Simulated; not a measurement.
Values are calculated unless marked as measured or tabulated.
All-electron atom: Sg V in [Rn] 5f14 6d2. Level of theory: scalar-relativistic Kohn-Sham, r2SCAN, spin-polarised, spherical densities, finite nucleus; open shells are filled with parallel spins first (spin-orbit coupling, left out, can overturn this in heavy ions); meta-GGA in the generalised Kohn-Sham scheme; Fermi nuclear charge, rms radius 5.97 fm (estimated from 0.836 A^(1/3) + 0.57 fm) (a radial shooting solver on a logarithmic mesh with Libxc functionals).

Radial electron density D(r) = 4 pi r^2 rho(r):

| r (bohr) | D(r) (e/bohr) | spin D(r) |
|---|---|---|
| 0.0006383 | 29.42 | -0.000117 |
| 0.0007431 | 35.05 | -0.000139 |
| 0.0008651 | 41.56 | -0.000163 |
| 0.001007 | 49.03 | -0.000191 |
| 0.001163 | 57.03 | -0.000220 |
| 0.001354 | 66.48 | -0.000253 |
| 0.001576 | 76.93 | -0.000289 |
| 0.001835 | 88.28 | -0.000326 |
| 0.002119 | 99.67 | -0.000363 |
| 0.002467 | 112.1 | -0.000400 |
| 0.002872 | 124.5 | -0.000437 |
| 0.003344 | 136.2 | -0.000471 |
| 0.003862 | 146.1 | -0.000500 |
| 0.004496 | 154.6 | -0.000531 |
| 0.005234 | 160.2 | -0.000567 |
| 0.006093 | 162.3 | -0.000616 |
| 0.007037 | 161.0 | -0.000691 |
| 0.008192 | 156.4 | -0.000818 |
| 0.009537 | 149.6 | -0.00102 |
| 0.0111 | 142.8 | -0.00130 |
| 0.01282 | 138.7 | -0.00162 |
| 0.01493 | 139.6 | -0.00193 |
| 0.01738 | 148.0 | -0.00201 |
| 0.02023 | 164.0 | -0.00143 |
| 0.02336 | 183.7 | 0.000316 |
| 0.0272 | 203.9 | 0.00428 |
| 0.03166 | 216.5 | 0.0114 |
| 0.03686 | 216.2 | 0.0223 |
| 0.04257 | 204.0 | 0.0360 |
| 0.04956 | 185.4 | 0.0522 |
| 0.05769 | 173.1 | 0.0661 |
| 0.06716 | 176.7 | 0.0717 |
| 0.07757 | 193.9 | 0.0641 |
| 0.0903 | 212.3 | 0.0407 |
| 0.1051 | 212.9 | 0.00840 |
| 0.1224 | 189.7 | -0.0157 |
| 0.1413 | 159.6 | -0.0125 |
| 0.1645 | 142.7 | 0.0260 |
| 0.1915 | 150.2 | 0.0806 |
| 0.223 | 164.0 | 0.107 |
| 0.2575 | 158.5 | 0.0787 |
| 0.2998 | 126.8 | 0.0160 |
| 0.349 | 88.19 | -0.00213 |
| 0.4063 | 65.73 | 0.0801 |
| 0.4692 | 62.30 | 0.205 |
| 0.5463 | 63.93 | 0.243 |
| 0.636 | 59.00 | 0.113 |
| 0.7404 | 47.55 | -0.0705 |
| 0.855 | 36.13 | -0.0857 |
| 0.9954 | 26.68 | 0.199 |
| 1.159 | 19.57 | 0.719 |
| 1.349 | 13.62 | 1.23 |
| 1.558 | 8.820 | 1.48 |
| 1.814 | 4.953 | 1.41 |
| 2.111 | 2.454 | 1.07 |
| 2.458 | 1.081 | 0.658 |
| 2.839 | 0.4459 | 0.340 |
| 3.305 | 0.1517 | 0.134 |
| 3.847 | 0.04210 | 0.0400 |
| 4.479 | 0.008873 | 0.00871 |
| 5.173 | 0.001478 | 0.00147 |
| 6.022 | 0.0001497 | 0.000149 |

D(r) has 5 maxima, at r = 0.00619, 0.0340, 0.0978, 0.232, 0.538 bohr, and minima at 0.0136, 0.0605, 0.169, 0.454 bohr, inside which lie 1.79, 10.64, 30.32, 62.92 electrons.

Run time: the run behind this took 0.36 s of wall time on one thread (processor not recorded).
